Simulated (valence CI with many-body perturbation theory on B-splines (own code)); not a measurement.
Values are calculated unless marked as measured or tabulated.
## Fm34+: what each term of the Hamiltonian does

Method: valence CI with perturbative core correlation (CI+MBPT): six valence electrons over a frozen Dirac-Fock core [Kr] 4d10 4f14, radial functions for each j: 9 s, 9 p, 8 d, 6 f, 3 g, 1 h, with the one-electron correlation potential Σ1, the two-electron term Σ2, the three-electron term Σ3, Breit, model QED; selected CI, second order for the rest, scaled by the run's own slope (own B-spline code, finite nucleus).

The last digits are not significant, and no measured levels were compared; by estimate large intervals hold to a few tenths of a per cent, small ones and those within an open d or f shell to about a per cent. Among the levels kept, up to 320 cm⁻¹ of a level comes from second order outside the variational space, and about a tenth of that is noise between levels of different J, which matters for small intervals. The list stops below the first excitations out of the core.

Each rung adds one term. CI alone is the Dirac-Coulomb CI over the frozen core; QED comes last and gives the full result, which names the levels. Energies are above (5s^2 5p1/2^2 5p3/2^2) J=2 on the same rung, in cm⁻¹.

Levels are named by their leading jj configuration (3d3/2^4 stands for four electrons in 3d with j = 3/2), which in mixed levels can hold well under half, so a name can repeat and another be missing.

```csv
Level,CI alone
(5s^2 5p1/2^2 5p3/2^2) J=0,53066
(5s^2 5p1/2 5p3/2^3) J=1,959573
(5s^2 5p1/2 5p3/2^3) J=2,985292
(5s^2 5p1/2^2 5p3/2 5d3/2) J=2,1033730
(5s^2 5p1/2^2 5p3/2 5d3/2) J=0,1049530
(5s^2 5p1/2^2 5p3/2 5d3/2) J=1,1054640
(5s^2 5p1/2^2 5p3/2 5d3/2) J=3,1056760
(5s^2 5p1/2^2 5p3/2 5d5/2) J=4,1214660
(5s^2 5p1/2^2 5p3/2 5d5/2) J=2,1237490
(5s^2 5p1/2^2 5p3/2 5d5/2) J=3,1304050
(5s^2 5p1/2^2 5p3/2 5d5/2) J=1,1322760
(5s 5p1/2^2 5p3/2^3) J=2,1664120
(5s 5p1/2^2 5p3/2^3) J=1,1739330
```

(1) What do these energies become with core correlation, Breit and QED?

(2) How does the ionisation energy move along the ladder, and which term matters most?

Results:

(1) (5s^2 5p1/2^2 5p3/2^2) J=0 51372 (-1694); (5s^2 5p1/2 5p3/2^3) J=1 962298 (+2725); (5s^2 5p1/2 5p3/2^3) J=2 987000 (+1708); (5s^2 5p1/2^2 5p3/2 5d3/2) J=2 1033490 (-241); (5s^2 5p1/2^2 5p3/2 5d3/2) J=0 1048790 (-738); (5s^2 5p1/2^2 5p3/2 5d3/2) J=1 1053220 (-1418); (5s^2 5p1/2^2 5p3/2 5d3/2) J=3 1055990 (-772); (5s^2 5p1/2^2 5p3/2 5d5/2) J=4 1213790 (-874); (5s^2 5p1/2^2 5p3/2 5d5/2) J=2 1234510 (-2984); (5s^2 5p1/2^2 5p3/2 5d5/2) J=3 1294610 (-9441); (5s^2 5p1/2^2 5p3/2 5d5/2) J=1 1315160 (-7599); (5s 5p1/2^2 5p3/2^3) J=2 1662500 (-1624); (5s 5p1/2^2 5p3/2^3) J=1 1732420 (-6909).

(2) CI alone 1185.5, + Σ1 1187.7, + Σ2 1188.9, + Σ3 1188.5, + Breit 1187.6, + QED 1187.4 eV. The largest step is Σ1, 2.3 eV. NIST lists 1190 ± 60 eV (theoretical).

Time and hardware: the calculation behind this needed 7 min (wall time) on one thread of Intel Xeon at 2.3 GHz. The host was shared with other jobs.
